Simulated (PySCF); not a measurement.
Two-component Hartree-Fock for Np⁸⁰⁺ (neptunium, charge +80)

Start: [Ne] 3s2 3p1; 3p3/2 filled at m_j = +3/2. Calculated with PySCF 2.14 in an uncontracted even-tempered set (17 s from 33 bohr⁻², ratio 2.4; 15 p from 43 bohr⁻², ratio 2.4; 4 d from 140 bohr⁻², ratio 2.6; 4 f from 210 bohr⁻², ratio 2.6): generalised Hartree-Fock with the X2C-1e Hamiltonian and a Gaussian nucleus; one run each with spin-orbit coupling (SO) screened by Boettger's factors, then bare. This is a chosen level, not necessarily the ground level.

```csv
spinor shell,electrons,"ε, screened SO (eV)","ε, bare SO (eV)",weight of nominal j (bare SO),"rms radius, bare SO (bohr)"
1s1/2,2,-127285.9,-127282.9,1.000,0.0150
2s1/2,2,-30093.8,-30093.2,1.000,0.0600
2p1/2,2,-29356.2,-29447.0,1.000,0.0500
2p3/2,4,-25220.8,-25199.3,1.000,0.0595
3s1/2,2,-12175.9,-12175.9,1.000,0.145
3p3/2,1,-10820.3,-10814.2,1.000,0.151
```

```json
{"quantity": "E (hartree)", "screened SO": "-19932.07279", "bare SO": "-19935.46444"}
{"quantity": "M_J", "screened SO": "3/2", "bare SO": "3/2"}
{"quantity": "⟨J²⟩", "screened SO": "3.750", "bare SO": "3.750"}
{"quantity": "⟨L²⟩", "screened SO": "2.093", "bare SO": "2.098"}
{"quantity": "⟨S²⟩", "screened SO": "0.843", "bare SO": "0.848"}
```

Each row is a mean over spinors that exchange with the open shell spreads.

Breit and QED terms are absent; they matter most for the inner s and p1/2 levels.

Densities and radii are taken from the X2C orbitals without a picture-change correction, which distorts them close to the nucleus.
